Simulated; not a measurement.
Results of a calculation; reference values are marked as such.
Tm XXXII, 38 electrons, occupied as [Kr] 4d2.

Level of theory: non-relativistic Kohn-Sham, LDA (Slater exchange, Perdew-Wang correlation), spin-unpolarised, spherical densities, point nucleus; relativity is left out, which matters for an element this heavy (a radial shooting solver on a logarithmic mesh with Libxc functionals).

Energy parts (hartree):
total: -12430.9331
kinetic: 12427.5392
electron-nucleus: -27806.0326
Hartree: 3166.1981
exchange-correlation: -218.6378

Orbitals (lengths in bohr, moments of r in powers of bohr; r(max) is where P^2 peaks):
orbital  occ.  eigenvalue (hartree)  <1/r>      <r>   r(max)
1s          2             -2065.991  68.41  0.02198  0.01458
2s          2             -370.7012  15.99  0.09315  0.07963
2p          6             -356.1852  16.02  0.07887  0.06187
3s          2             -115.1797  6.158   0.2361   0.2191
3p          6             -108.6553  6.106   0.2257   0.2068
3d         10             -96.59017  6.014   0.1984   0.1636
4s          2             -50.98098  2.965   0.4805   0.4696
4p          6             -48.21068  2.910   0.4794   0.4669
4d          2             -43.28465  2.798   0.4717   0.4527
5s          0             -28.57673  1.713   0.8292   0.8496
5p          0             -27.27625  1.680   0.8390   0.8602

The highest occupied level is 4d at -1177.8 eV. For comparison, the ionisation energy in NIST's Atomic Spectra Database is 1207 eV (theoretical). In exact Kohn-Sham theory the highest level is minus the ionisation energy, but local and semilocal functionals leave it too shallow, through self-interaction and a potential that decays too fast; potentials with the right tail come closer. The electron density at the nucleus is 2.344e+05 e/bohr^3. Virial ratio -V/T = 2.00027. Summed over all electrons, <r^2> = 3.588 bohr^2, which gives a Langevin (diamagnetic) susceptibility term of -2.84 x 10^-6 cm^3/mol.

Beside tabulated values, note that spin-unpolarised runs miss the spin-polarisation part of the exchange energy of open shells.

Time and hardware: the calculation behind this took 0.1 s on one thread (processor not recorded).
